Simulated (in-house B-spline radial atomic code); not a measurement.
The outermost shell (largest non-relativistic mean radius) with and without relativity; Dirac values are averaged over j. Computed with an all-electron radial atomic-structure program (B-spline basis): non-relativistic Hartree-Fock and Dirac-Hartree-Fock, averages of the configuration (point nuclei without relativity, finite nuclei with it).

```
ion           configuration  outermost shell  radius non-relativistic (bohr)  radius Dirac (bohr)  radius change (%)  level non-relativistic (eV)  level Dirac (eV)  spin-orbit splitting (eV)
 Al            [Ne] 3s2 3p1               3p                          3.4339                3.436           0.061554                       -5.713           -5.7031                   0.014586
 Ar            [Ne] 3s2 3p6               3p                           1.663               1.6621          -0.049254                      -16.082           -16.064                    0.20594
 Ca                [Ar] 4s2               4s                          4.2185               4.2021           -0.38902                       -5.321           -5.3419                          -
 Cr            [Ar] 3d5 4s1               4s                          3.8431               3.7938            -1.2821                       -5.647           -5.7391                          -
 Fe            [Ar] 3d6 4s2               4s                          3.2416               3.2046            -1.1414                       -7.078           -7.1761                          -
 Mo            [Kr] 4d5 5s1               5s                          4.0787               3.9149            -4.0159                       -5.454           -5.7701                          -
 Xe       [Kr] 4d10 5s2 5p6               5p                           2.338               2.3148           -0.99172                      -12.444           -12.446                     1.4359
 Lu       [Xe] 4f14 5d1 6s2               6s                          4.2588               3.9025            -8.3656                       -5.411           -6.0544                          -
 Hf       [Xe] 4f14 5d2 6s2               6s                          4.0684               3.6939            -9.2054                       -5.725           -6.5223                          -
 Bh       [Rn] 5f14 6d5 7s2               7s                          4.0274                2.998            -25.559                       -5.833           -9.2628                          -
 Mc  [Rn] 5f14 6d10 7s2 7p3               7p                          3.4238                3.241            -5.3389                       -7.304           -7.9545                     6.2674
```

Run times: 22 timed runs behind this took 0.04 to 2.9 s of wall time each (median 0.54 s), on one thread (processor not recorded).
